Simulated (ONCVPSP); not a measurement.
## What one change does to a pseudopotential (thorium, ONCV)

ONCVPSP 4.0.1 input, shortened (lines: element, Z, core and valence counts, functional; n l f; lmax; l rc ep ncon nbas qcut; lloc lpopt rc5 dvloc0; l nproj debl; icmod fcfact rcfact), PBEsol, scalar-relativistic:

```
  Th 90.00   13    3  -116133      upf
    1    0    2.00
    2    0    2.00
    2    1    6.00
    3    0    2.00
    3    1    6.00
    3    2   10.00
    4    0    2.00
    4    1    6.00
    4    2   10.00
    4    3   14.00
    5    0    2.00
    5    1    6.00
    5    2   10.00
    6    0    2.00
    6    1    6.00
    6    2    1.00
    3
    0    1.75    0.00    4    8    3.90
    1    2.00    0.00    4    7    5.00
    2    3.60    0.00    4    9    4.90
    3    3.60    0.07    4    7    3.50
    4    5    1.65    0.00
    0    2    3.90
    1    2    1.30
    2    1    1.90
    3    2    2.10
    2    0.55    0.95
```

In the p channel the program set the typed energies aside and used -1.664, 0.250 Ha. In the f channel the program set the typed energies aside and used -0.953, 0.050 Ha.

Change: reference 6s2 6p6 6d2.5 7s1.5; wave 6s: rc 1.75 bohr, ncon 4, nbas 8, qcut 3.9 1/bohr, 2 projectors, debl 3.9 Ha becomes 6s+7s: rc 1.75 bohr, ncon 4, nbas 8, qcut 3.9 1/bohr, 2 projectors. In the f channel the program set the typed energies aside and used -0.123, 1.977 Ha.

Cutoffs: the cutoffs (Ha) at which the residual kinetic energy of the hardest occupied pseudo-wave falls to 1 and 0.1 mHa per electron; they do not see the model core or the augmentation charge, which bear on the density cutoff. Errors are all-electron minus pseudo energies relative to the spin-unpolarised reference configuration.

**Question.** What does the change do?

**Answer.** The potential gets neither clearly harder nor softer (49 Ha and 59 Ha → 49 Ha and 59 Ha); the range in which the s phases agree narrows (upper end 3.2 → 1.0); neither file shows a bound ghost.

| quantity | base | changed |
| --- | --- | --- |
| cutoff, loose | 49 Ha | 49 Ha |
| cutoff, tight | 59 Ha | 59 Ha |
| loose cutoff by channel | s 49 Ha, p 12 Ha, d 4.9 Ha | s 49 Ha, p 12 Ha, d 4.7 Ha |
| bound ghosts | none | none |
| GHOST(+) flags under 300 eV | s at 29.1 eV, p at 95.7 eV | s at 27.6 eV, f at 60.3 eV, p at 111.0 eV |
| largest error over its own tests, meV | +36 | +3.7 |
| s: phases at 1.78 bohr within 0.05 rad from the reference energy up to (Ha; the scan ends near 5) | 3.2 | 1.0 |
| p: phases at 2.03 bohr within 0.05 rad from the reference energy up to (Ha; the scan ends near 5) | 2.2 | 2.8 |
| d: phases at 3.64 bohr within 0.05 rad from the reference energy up to (Ha; the scan ends near 5) | -0.3 | 0.5 |
| f: phases at 3.64 bohr within 0.05 rad from the reference energy up to (Ha; the scan ends near 5) | 0.9 | 0.1 |
| rms error of d²Exc/dni dnj with the model core, mHa | 0.89 | 0.48 |

Timing: of two timed runs behind this, the shorter needed 4.4 s of wall time and the longer 4.8 s, on one thread (processor not recorded).
